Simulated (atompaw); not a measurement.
# Pseudopotential generation for europium (Eu): PAW (atompaw), PBE, scalar-relativistic.

atompaw 4.2.0.5 input, output lines left out:

```
Eu 63
GGA-PBE scalarrelativistic loggrid 2001 logderivrange -5 5 251
6 6 5 4 0 0
6 0 1.5
6 1 0
5 2 1.5
4 3 6
0 0 0
c
c
c
c
v
v
c
c
c
v
v
c
c
v
c
3
3.00 2.25 2.55 3.00
n
n
y
3.15
n
y
0.1
n
custom rrkj gramschmidtortho besselshape
4 0 vpsmatchnc
1.80
1.80
2.10
2.35
3.00
3.00
3.00
```

All-electron outer shells of the reference configuration (PBE, scalar-relativistic, ld1.x):

```
shell  level (eV)  outermost node (bohr)  outermost maximum (bohr)
   4d     -140.79                   0.27                      0.57
   5s      -47.42                   0.67                      1.21
   5p      -25.89                   0.72                      1.38
   4f       -7.57                      –                      0.59
   6s       -3.80                   1.64                      3.47
   5d       -2.19                   0.81                      2.00
   6p       -1.21                   1.97                      4.74
```

Task: Does the generator finish with these settings?

Result: Yes, a potential is produced.

Task: Estimate the cutoffs (Ry, on a coarse ladder) from which the occupation-weighted sum of valence levels, in a spherical-Bessel basis at the reference potential, stays within 10 and 1 mRy of its value at 400 Ry.

Result: 18 Ry and 30 Ry.

Task: Does the potential have ghost states?

Result: No extra level below or beside the all-electron valence levels (s, p, d, f tested). The logarithmic derivative shows an extra or strongly shifted pseudo pole above the reference energy (f near 1.55 Ry).

Task: Is the overlap operator S = 1 + Σ q|β⟩⟨β| positive definite (Bessel basis up to 400 Ry)?

Result: Yes: its lowest eigenvalue is 0.03 (p channel).

Time and hardware: the atompaw run behind this took 20 s of wall time on one thread (processor not recorded).
